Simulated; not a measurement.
All-electron atom: neutral thorium in [Rn] 6d2 7s1.5 7p0.5 (fractional occupations, a model configuration).

Calculated with a radial shooting solver on a logarithmic mesh with Libxc functionals: Dirac Kohn-Sham, PBE, spin-unpolarised, spherical densities, point nucleus; open shells fill j = l - 1/2 first.

Energy parts (eV):
total: -722094.83
kinetic: 875919.85
electron-nucleus: -1855685.16
Hartree: 270174.97
exchange-correlation: -12504.49

Orbitals (lengths in bohr, moments of r in powers of bohr):
| orbital | occ. | eigenvalue (eV) | <r^4> | <1/r> |
|---|---|---|---|---|
| 1s1/2 | 2 | -109817.1 | 2.195e-07 | 118.3 |
| 2s1/2 | 2 | -20340.55 | 0.00003014 | 29.75 |
| 2p1/2 | 2 | -19594.76 | 0.00001738 | 29.64 |
| 2p3/2 | 4 | -16159.87 | 0.00003171 | 22.21 |
| 3s1/2 | 2 | -5096.718 | 0.001075 | 10.84 |
| 3p1/2 | 2 | -4759.106 | 0.0009162 | 10.74 |
| 3p3/2 | 4 | -3972.339 | 0.001421 | 8.775 |
| 3d3/2 | 4 | -3435.477 | 0.0009057 | 8.678 |
| 3d5/2 | 6 | -3274.138 | 0.001028 | 8.274 |
| 4s1/2 | 2 | -1281.277 | 0.02212 | 4.639 |
| 4p1/2 | 2 | -1130.436 | 0.02270 | 4.525 |
| 4p3/2 | 4 | -927.6745 | 0.03397 | 3.850 |
| 4d3/2 | 4 | -686.7622 | 0.03627 | 3.667 |
| 4d5/2 | 6 | -649.2844 | 0.04062 | 3.526 |
| 4f5/2 | 6 | -333.3330 | 0.04571 | 3.248 |
| 4f7/2 | 8 | -323.7792 | 0.04833 | 3.195 |
| 5s1/2 | 2 | -282.1203 | 0.4168 | 2.037 |
| 5p1/2 | 2 | -224.7882 | 0.5091 | 1.924 |
| 5p3/2 | 4 | -178.3550 | 0.7681 | 1.677 |
| 5d3/2 | 4 | -94.6739 | 1.364 | 1.452 |
| 5d5/2 | 6 | -87.8426 | 1.544 | 1.401 |
| 6s1/2 | 2 | -45.8633 | 9.975 | 0.8637 |
| 6p1/2 | 2 | -29.3836 | 16.34 | 0.7640 |
| 6p3/2 | 4 | -21.5686 | 27.16 | 0.6632 |
| 6d3/2 | 2 | -3.6400 | 220.4 | 0.4251 |
| 6d5/2 | 0 | -3.1160 | 280.7 | 0.4021 |
| 7s1/2 | 1.5 | -4.6246 | 529.5 | 0.3103 |
| 7p1/2 | 0.5 | -1.8987 | 1707 | 0.2356 |
| 7p3/2 | 0 | -1.2982 | 3186 | 0.2012 |

The highest occupied level is 7p1/2 at -1.899 eV. The configuration is held as typed, so some empty levels lie below it. The density falls to 0.001 e/bohr^3 at r = 5.51 bohr.

The calculation behind this took 0.21 s on one thread (processor not recorded).
